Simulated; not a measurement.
`C[BH][GeH2][F]` + `[CH3][Zn][Te]C` → `[CH3][Zn][Te][GeH2][F]` + `CBC`  (redistribution)

Calculated with an electronic-structure code (gas phase, PBE0-D4/def2-TZVP geometries, no zero-point term in ΔE). CCSD(T)/CBS is the MP2 limit (def2-TZVPP, def2-QZVPP) plus CCSD(T) − MP2 in def2-TZVPP, frozen cores. Functionals use def2-TZVPP. def2 core potentials past Kr. For Ge, Te outer-core shells are correlated without core-valence functions, which leaves a few kJ/mol of doubt a bond. Scalar relativity is left out up to krypton. One conformer a species, not always the lowest.

```csv
level,ΔE (eV)
PBE0-D4,-1.60
SCS-MP2/def2-TZVPP,-1.55
```

What does CCSD(T)/CBS give? (Estimate.)

Computed: -1.54 eV. The listed levels differ from it by -0.06, -0.01 eV.

Largest T1 diagnostic among the species: 0.012.

The D4 term adds −0.04 eV with B3LYP and −0.02 eV with PBE0; it sums over pairs of atoms, weighted by their polarisabilities, and B3LYP, whose exchange is more repulsive, gets the larger term. From PBE to PBE0 (25 % exact exchange), in def2-TZVPP and without D4, ΔE moves by −0.08 eV.

B3LYP here is the variant with VWN-RPA as its local correlation; programs differ in this.

CCSD(T)/CBS has its own doubt, a few kJ/mol and more with outer-core shells, so smaller differences from it don't rank the levels.

Wall times of runs on species here: PBE0-D4/def2-TZVP vibrational analysis (3 runs), 82 s to 2.1 min each. They ran on 2 to 4 threads of AMD EPYC 7R13 or Intel Xeon Platinum 8488C (where recorded), plus one NVIDIA H100 GPU for one of the runs. Some shared hosts and GPUs; development build.
